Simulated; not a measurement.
The numbers below are computed, except where a source is named.
Ionisation ladder of promethium, from Pm XLV to Pm LXI. Each ion is in the ground configuration listed by NIST, and IE = E(next ion) - E(this ion), with E = 0 for the bare nucleus. Level of theory: scalar-relativistic Kohn-Sham, PBE, spin-unpolarised, spherical densities, point nucleus (a radial shooting solver on a logarithmic mesh with Libxc functionals).

| species | configuration | E (hartree) | IE, Delta-SCF (eV) | IE, NIST (eV) | kind | error (eV) |
|---|---|---|---|---|---|---|
| Pm XLV | [Ne] 3s2 3p5 | -8279.7698 | 3666.5 | 3613 | theory | +53.5 |
| Pm XLVI | [Ne] 3s2 3p4 | -8145.0298 | 3765.8 | 3718 | theory | +47.8 |
| Pm XLVII | [Ne] 3s2 3p3 | -8006.6408 | 3865.5 | 3816 | theory | +49.5 |
| Pm XLVIII | [Ne] 3s2 3p2 | -7864.5875 | 3965.4 | 4056 | theory | -90.6 |
| Pm XLIX | [Ne] 3s2 3p1 | -7718.8606 | 4065.4 | 4166 | theory | -100.6 |
| Pm L | [Ne] 3s2 | -7569.4591 | 4389.7 | 4371 | theory | +18.7 |
| Pm LI | [Ne] 3s1 | -7408.1412 | 4485.6 | 4476 | theory | +9.6 |
| Pm LII | [Ne] | -7243.2971 | 10308.1 | 10115 | theory | +193.1 |
| Pm LIII | [He] 2s2 2p5 | -6864.4812 | 10583.6 | 10378 | theory | +205.6 |
| Pm LIV | [He] 2s2 2p4 | -6475.5426 | 10860.9 | 10671 | theory | +189.9 |
| Pm LV | [He] 2s2 2p3 | -6076.4105 | 11139.9 | 10942 | theory | +197.9 |
| Pm LVI | [He] 2s2 2p2 | -5667.0278 | 11419.8 | 11819 | theory | -399.2 |
| Pm LVII | [He] 2s2 2p1 | -5247.3568 | 11700.0 | 12136 | theory | -436.0 |
| Pm LVIII | [He] 2s2 | -4817.3893 | 12576.1 | 12532 | theory | +44.1 |
| Pm LIX | [He] 2s1 | -4355.2253 | 12807.2 | 12797.3 | theory | +9.9 |
| Pm LX | [He] | -3884.5710 | 52386 | 52144.3 | theory | +241.3 |
| Pm LXI | 1s1 | -1959.4365 | 53319 | 53346.3 | theory | -27.3 |

Reference values: NIST Atomic Spectra Database (exp. = measured, semi-emp. = semi-empirical, theory = theoretical value adopted there). The ionisation energy per charge of the ion left behind rises most, in proportion, at Pm LX ([He]), from 217.07 to 873.09 eV. Spin polarisation and multiplet splitting are left out, so open shells lie too high by an amount that depends on their filling. Spin-orbit splitting is averaged out at the scalar-relativistic level. Nuclear size, the Breit interaction and QED, all absent here, shift the 1s and 2s values of heavy ions.

Beside tabulated values, note that spin-unpolarised runs miss the spin-polarisation part of the exchange energy of open shells.

Run times: 17 timed runs behind this took 0.02 to 0.07 s of wall time each (median 0.05 s), on one thread (processor not recorded).
